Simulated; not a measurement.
The plutonium ion Pu+, 93 electrons, occupied as [Rn] 5f6 7s1. All-electron calculation, Dirac Kohn-Sham, PBE, spin-unpolarised, spherical densities, point nucleus; open shells fill j = l - 1/2 first. Program: a radial shooting solver on a logarithmic mesh with Libxc functionals.

Spin-orbit splittings of the eigenvalues, e(l+1/2) - e(l-1/2), with zeta = 2 splitting/(2l+1) and mean radii in bohr:

2p: occ. 6; splitting (eV) 4265; zeta (eV) 2843; <r> j=l-1/2 0.04412; <r> j=l+1/2 0.05464
3p: occ. 6; splitting (eV) 988.4; zeta (eV) 658.9; <r> j=l-1/2 0.1336; <r> j=l+1/2 0.1525
3d: occ. 10; splitting (eV) 197.9; zeta (eV) 79.17; <r> j=l-1/2 0.1313; <r> j=l+1/2 0.1369
4p: occ. 6; splitting (eV) 260.5; zeta (eV) 173.7; <r> j=l-1/2 0.3069; <r> j=l+1/2 0.3440
4d: occ. 10; splitting (eV) 47.53; zeta (eV) 19.01; <r> j=l-1/2 0.3398; <r> j=l+1/2 0.3508
4f: occ. 14; splitting (eV) 12.62; zeta (eV) 3.605; <r> j=l-1/2 0.3380; <r> j=l+1/2 0.3433
5p: occ. 6; splitting (eV) 63.16; zeta (eV) 42.11; <r> j=l-1/2 0.6643; <r> j=l+1/2 0.7440
5d: occ. 10; splitting (eV) 9.369; zeta (eV) 3.748; <r> j=l-1/2 0.8289; <r> j=l+1/2 0.8572
5f: occ. 6; splitting (eV) 1.002; zeta (eV) 0.2864; <r> j=l-1/2 1.404; <r> j=l+1/2 1.465
6p: occ. 6; splitting (eV) 9.814; zeta (eV) 6.542; <r> j=l-1/2 1.597; <r> j=l+1/2 1.854

Timing: the calculation behind this took 0.21 s of wall time on one thread (processor not recorded).
